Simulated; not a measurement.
Mulliken charges of CH4BNO, SMILES `BN=CO` from PBE/def2-TZVPP (PBE0-D4/def2-TZVP geometry).

| atom | x (Å) | y (Å) | z (Å) | charge (e) |
| --- | --- | --- | --- | --- |
| B1 | -0.582 | 1.273 | -0.642 | -0.178 |
| N2 | 0.112 | 0.256 | -0.062 | 0.013 |
| C3 | 0.776 | -0.644 | 0.468 | 0.080 |
| O4 | 0.331 | -1.884 | 0.737 | -0.222 |
| H5 | -0.565 | 1.387 | -1.835 | -0.004 |
| H6 | -1.205 | 2.027 | 0.052 | -0.004 |
| H7 | 1.814 | -0.531 | 0.781 | 0.109 |
| H8 | -0.588 | -1.942 | 0.445 | 0.205 |

**Question.** By hand: the dipole of these point charges (1 e Å = 4.8032 D).

**Answer.** Σ q r = (0.178, -0.326, 0.171) e Å, of length 0.409 e Å = 1.96 D.

**Question.** How does the dipole of the full density compare? (Estimate.)

**Answer.** The program gave: (0.040, -0.272, 0.106) e Å, 1.42 D; the point charges give 1.38 times that, at 19° from its direction.

Point charges leave out the atoms' own dipoles, such as those of lone pairs, and Mulliken's split depends on the basis, so the two needn't agree.

Wall times of runs on this molecule (8 atoms): PBE0-D4/def2-TZVPP single point, 3.5 s; PBE0-D4/def2-TZVP relaxation, 36 s; PBE0-D4/def2-TZVP vibrational analysis, 2 min. They ran on 2 threads of Arm Neoverse N1. The hosts were shared, and the program was a development build.
